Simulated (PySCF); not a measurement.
Identify the unknown among the candidates.

All candidates are C5H9NOSi.

* UV, first state: lowest singlet excitation: 7.20 eV (172 nm, f = 0.006) [TDDFT wB97X-D/def2-SVPD]
* Polarisability: 89.9 au [wB97X-D/def2-SVPD]
* UV, strongest line: among the 6 lowest singlet transitions: S3 at 7.69 eV (161 nm, f = 0.023) [TDDFT wB97X-D/def2-SVPD]
* Rotational structure: rotational constants A, B, C: 3.030, 1.304, 0.974 GHz [PBE0-D3(BJ)/def2-SVP]
* Dipole: 4.53 D [wB97X-D/def2-SVPD]

Gas-phase values; electronic properties from PySCF, density fitting. Levels stand in brackets. Isolated species at its PBE0-D3(BJ)/def2-SVP geometry (one conformer only).

**Question.** Which candidate is it?
A. `C[Si@@H]1CC[C@H](C#N)O1`
B. `CO[SiH2]n1cccc1`
C. `N#C[C@@H]1COCC[SiH2]1`
D. `N#C[C@@H]1C[SiH2]CCO1`

**Answer.** C. It is `N#C[C@@H]1COCC[SiH2]1`. Numbering: `[N:1]#[C:2][C@@H:3]1[CH2:4][O:5][CH2:6][CH2:7][SiH2:8]1`. Its formula, C5H9NOSi, gives 3 degrees of unsaturation: 1 ring and 2 π bonds in the structure found. The optimised geometry has point group C1 and is an asymmetric top.

The others, at the same levels:
- `C[Si@@H]1CC[C@H](C#N)O1` fails: its computed lowest singlet excitation is 7.47 eV (166 nm, f = 0.001) (against 7.20 eV), strongest line among the 6 lowest singlet transitions is S5 at 8.15 eV (152 nm, f = 0.027) (against S3 at 7.69 eV) and static isotropic polarisability is 86.3 au (against 89.9 au).
- `N#C[C@@H]1C[SiH2]CCO1` fails: its computed strongest line among the 6 lowest singlet transitions is S6 at 8.19 eV (151 nm, f = 0.017) (against S3 at 7.69 eV), rotational constant A is 3.356 GHz (against 3.030 GHz) and smallest rotational constant is 0.929 GHz (against 0.974 GHz).
- `CO[SiH2]n1cccc1` fails: its computed lowest singlet excitation is 6.13 eV (202 nm, f = 0.069) (against 7.20 eV), strongest line among the 6 lowest singlet transitions is S4 at 6.81 eV (182 nm, f = 0.070) (against S3 at 7.69 eV) and static isotropic polarisability is 92.1 au (against 89.9 au).

Each candidate is one conformer, not necessarily the lowest. Dipoles, sizes and rotational constants follow the conformer. The torsions of the flexible species, by atom-mapped SMILES:
- `[CH3:1][O:2][SiH2:3][n:4]1[cH:5][cH:6][cH:7][cH:8]1`: C1–O2–Si3–N4 56°, O2–Si3–N4–C5 71°

The conformers of `N#C[C@@H]1COCC[SiH2]1`, `C[Si@@H]1CC[C@H](C#N)O1` and `N#C[C@@H]1C[SiH2]CCO1` aren't listed.

Wall-clock times with 17 atoms in the input: TDDFT wB97X-D/def2-SVPD (4 runs), 81 s to 2.8 min each; PBE0-D3(BJ)/def2-SVP geometry optimisation (2 runs), 56 s to 3.6 min each. They ran on one thread of Intel Xeon at 2.5 GHz (where recorded). This isn't a like-for-like benchmark. Some hosts were shared with other jobs, which can slow a run.
